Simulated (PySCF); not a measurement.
[Cu(C2H4)2]+, C4H8Cu (charge +1 and singlet state).
SMILES: `[CH2]1=[CH2]->[Cu+]<-12<-[CH2]=[CH2]->2`

Computed, not measured: TDDFT wB97X-D/def2-SVPD, vertical, gas phase, core orbitals frozen in the response in PySCF. Geometry: PBE0-D3(BJ)/def2-SVP; no solvent, vibrations or thermal averaging.

```csv
state,E (eV),E (hartree),f,"main configurations (H = HOMO, L = LUMO)"
S1,5.43,0.1996,0.028,H→L (85%)
S2,5.46,0.2008,0.028,H→L+1 (84%)
S3,5.82,0.2139,0.0007,"H-1→L (42%), H-5→L (40%), H-2→L+1 (11%)"
S4,5.83,0.2143,0.0060,"H-2→L (64%), H-5→L+1 (16%), H-1→L+1 (12%)"
S5,5.87,0.2158,0.0028,"H-1→L+1 (39%), H-5→L+1 (28%), H-2→L (25%)"
S6,5.88,0.2161,0.0079,"H-2→L+1 (77%), H-1→L (8%)"
S7,5.95,0.2188,0.0002,"H-4→L (51%), H-3→L+1 (46%)"
S8,6.04,0.2219,0.0001,"H-3→L (52%), H-4→L+1 (43%)"
S9,6.43,0.2363,0.036,"H-4→L+1 (34%), H-3→L (33%), H-4→L (11%)"
S10,6.44,0.2367,0.169,"H-3→L+1 (42%), H-4→L (34%), H-4→L+1 (13%)"
S11,7.27,0.2671,0.056,"H-5→L (37%), H-1→L (33%), H-6→L (16%)"
S12,7.29,0.2679,0.046,"H-5→L+1 (27%), H-1→L+1 (25%), H-6→L+1 (24%)"
S13,7.36,0.2703,0.016,"H-7→L+1 (35%), H-6→L (34%), H-5→L (13%)"
S14,7.37,0.2707,0.027,"H-7→L (29%), H-6→L+1 (25%), H-5→L+1 (21%)"
S15,7.61,0.2797,0.0001,H→L+2 (76%)
```

Triplets, Tamm–Dancoff:

```csv
state,E (eV),λ (nm),"main configurations (H = HOMO, L = LUMO)"
T1,4.69,264.3,"H→L (51%), H-1→L+1 (21%), H-1→L (9%)"
T2,4.70,263.7,"H→L+1 (48%), H-1→L (24%), H-1→L+1 (8%)"
T3,5.43,228.2,"H-1→L (39%), H→L+1 (20%), H→L (12%)"
T4,5.44,227.7,"H-1→L+1 (39%), H→L (19%), H→L+1 (13%)"
```

The lowest singlet lies at 5.43 eV (228 nm, ultraviolet) and is weak; its leading configuration is HOMO→LUMO (85%). The most intense listed level is S10 at 6.44 eV (192 nm, f = 0.169), 1.01 eV above S1. S3/S4 and S5/S6 lie within about 0.01 eV of each other in each set. For S1 the Löwdin share of copper is 68% in HOMO and 21% in LUMO; for S10 the Löwdin share of copper is 92% in HOMO-3 and 21% in LUMO+1. Weighted by f, the mean energy of these states is 6.58 eV. Of the 15 states listed, 8 reach f = 0.01 and 3 stay under 0.0005. The oscillator strengths of these states sum to 0.425; summed over the whole spectrum of an exact calculation they would give the number of electrons, 60 (Thomas–Reiche–Kuhn). No computed singlet lies in the visible range (380 to 750 nm); the lowest, at 228 nm, stands 2.17 eV above its violet end (3.26 eV). The vertical ionisation energy (ΔSCF) is 15.56 eV, 7.94 eV above S15. Singlets were solved by full linear response, triplets in the Tamm–Dancoff approximation.

Time and hardware: the TDDFT wB97X-D/def2-SVPD run behind this (13 atoms in its input) took 3 min of wall time on one thread of Arm Neoverse V1, with a peak memory of 0.99 GiB. The host was shared, so the time is rough.
